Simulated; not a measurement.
Isomers of CH7BSSi, relaxed with PBE0-D4/def2-TZVP; electronic energies, one conformer each and not always the lowest. Functionals use def2-TZVPP; CBS adds triple-zeta CCSD(T) − MP2 to the MP2 limit of def2-TZVPP and def2-QZVPP.

Question: Order them by energy at frozen-core CCSD(T)/CBS, lowest first. (Estimate.)
A. `CB([SiH3])S`
B. `BS[SiH2]C`
C. `B[SiH](C)S`
D. `CSB[SiH3]`

Answer: B (0.0 kJ/mol), A (62.6 kJ/mol), D (109.5 kJ/mol), C (117.7 kJ/mol).

Question: How do ωB97M-V, B3LYP-D4, PBE-D4, MP2/CBS(def2) place them (kJ/mol, against `BS[SiH2]C`)? (Best estimate.)

Answer: Computed: 
```tsv
isomer	ωB97M-V	B3LYP-D4	PBE-D4	MP2/CBS(def2)
`CSB[SiH3]`	112.2	104.9	95.0	119.4
`B[SiH](C)S`	119.6	117.8	118.2	125.8
`CB([SiH3])S`	63.3	57.6	48.7	71.9
```

B3LYP here is the variant with VWN-RPA as its local correlation; programs differ in this.

Wall times of runs on species here: CCSD(T)/def2-TZVPP single point (4 runs), 3.9 to 13 min each. They ran on 2 threads of various AMD EPYC, Arm Neoverse and Intel Xeon processors. Shared hosts; development build.
